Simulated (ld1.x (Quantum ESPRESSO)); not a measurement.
PBEsol ultrasoft dataset for tantalum (Ta), scalar-relativistic all-electron reference.

Ta (Z = 73), ultrasoft, made with ld1.x (Quantum ESPRESSO) 7.5 (PBEsol, scalar-relativistic). Core [Xe] 4f14, reference 5d3 6s0 6p0 (charge +2). Waves: 6s (bound, empty): rcut 1.90, rcutus 2.15 bohr; 6s channel at -0.95 Ry: rcut 1.90, rcutus 2.15 bohr; 6p (bound, empty): rcut 2.70, rcutus 3.15 bohr; 6p channel at 0.2 Ry: rcut 2.70, rcutus 3.15 bohr; 5d (bound): rcut 1.35, rcutus 1.75 bohr; 5d channel at 0.4 Ry: rcut 1.35, rcutus 1.75 bohr; 5f channel at 0.05 Ry: rcut 2.65, rcutus 3.20 bohr. Local part: all-electron potential smoothed inside 2.15 bohr (lloc = -2). Core correction: a·sin(br)/r model core, default radius (core density twice the valence density). Augmentation charge: PSQ, radius 1.20 bohr.

All-electron outer shells of the reference configuration (PBEsol, scalar-relativistic, ld1.x):

```json
{"shell": "4f", "level (eV)": "-40.30", "outermost node (bohr)": "–", "outermost maximum (bohr)": "0.44"}
{"shell": "6s", "level (eV)": "-18.37", "outermost node (bohr)": "1.31", "outermost maximum (bohr)": "2.55"}
{"shell": "5d", "level (eV)": "-18.32", "outermost node (bohr)": "0.65", "outermost maximum (bohr)": "1.54"}
{"shell": "6p", "level (eV)": "-12.40", "outermost node (bohr)": "1.56", "outermost maximum (bohr)": "3.23"}
```

Calculated quality:

* Configuration tests: test run stopped at test 5 of 7 (negative rho), 2 before it not solved; not counted: 5d3 6s2 6p0 (solver errors, printed error -90.6 eV); 5d3 6s1 6p0 (solver errors, printed error -3.3 eV)
* Lowest eigenvalue of the overlap operator: -0.02 (s channel); it is negative, so in a basis up to 400 Ry S is not positive definite and the file is unfit for use
* Density cutoff estimated by the generator: 864 Ry

The ghost test of this file was not conclusive. Its overlap operator is not positive definite in a basis up to 400 Ry (lowest eigenvalue s -0.02), so the file is unfit for use: the generalised eigenproblem breaks down once the basis is large enough, and its test numbers describe a broken file.

Generation and tests took about 3.8 s on one core of a shared server CPU.
